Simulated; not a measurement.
Problem. At LX, 26 electrons, occupied as [Ar] 3d8. Calculated with a radial shooting solver on a logarithmic mesh with Libxc functionals: scalar-relativistic Kohn-Sham, PBEsol, spin-polarised, spherical densities, finite nucleus; open shells are filled with parallel spins first (spin-orbit coupling, left out, can overturn this in heavy ions); Fermi nuclear charge, rms radius 5.5391 fm. Some entries of the table are withheld. Estimate them.

orbital  occ.  eigenvalue (eV)  r(max) (bohr)  <1/r> (bohr^-1)
1s up       1        -99624.56       0.009305            107.2
1s down     1        -99624.34       0.009305            107.2
2s up       1        -21092.87        0.05426            25.29
2s down     1        -21082.80        0.05425            25.30
2p up       3        -18513.73        0.04546            21.93
2p down     3        -18505.32        0.04545            21.93
3s up       1              (1)         0.1508            9.663
3s down     1              (2)         0.1509            9.654
3p up       3        -6944.294         0.1509            8.708
3p down     3        -6932.797         0.1509            8.699
3d up       5        -6277.560         0.1219            8.150
3d down     3        -6263.266         0.1220            8.143

Solution. 
(1) 3s up eigenvalue (eV): -7686.087
(2) 3s down eigenvalue (eV): -7674.438

The calculation behind this took 0.18 s of wall time on one thread (processor not recorded).
